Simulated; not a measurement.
Exchange energies: the exact (Fock) value of the Kohn-Sham orbitals and density-functional approximations, as 100 (|E| - |E exact|)/|E exact|, negative where the magnitude is too small. Species: Be+ [He] 2s1; Be2+ [He]; Ca [Ar] 4s2; Mn2+ [Ar] 3d5; Bk4+ [Rn] 5f7. Method: non-relativistic Kohn-Sham, PBE, spin-polarised, spherical densities, point nucleus; computed with a radial shooting solver on a logarithmic mesh with Libxc functionals. Every spin shell is full or empty, so the densities are truly spherical. Functionals are evaluated on that one density, not self-consistently.

functional            Be+      Be2+        Ca      Mn2+      Bk4+
exact (hartree)  -2.49616  -2.26464  -35.1892  -50.6279  -469.253
LDA                -13.41    -14.00     -7.36     -6.54     -3.51
B88                 -0.22     -0.40     +0.02     +0.13     +0.04
PBEsol              -5.56     -5.95     -3.25     -2.88     -1.68
OPTX                -0.04     -0.25     +0.16     +0.56     +2.10
AM05               -10.42    -10.78     -6.54     -5.86     -3.34
G96                 -0.05     -0.02     +0.12     +0.32     +0.46
EV93                +4.63     +4.35     +0.90     +0.59     -0.57
APBE                +0.38     0.00     +0.59     +0.59     +0.19
TPSS                +0.41     +0.24     +0.17     +0.16     -0.49
SCAN                +0.02     +0.26     +0.27     +0.33     -0.01
r2SCAN              -0.02     +0.26     -0.02     +0.06     -0.24

Cost: 5 timed runs behind this took 0.12 to 0.47 s of wall time each (median 0.22 s), on one thread (processor not recorded).
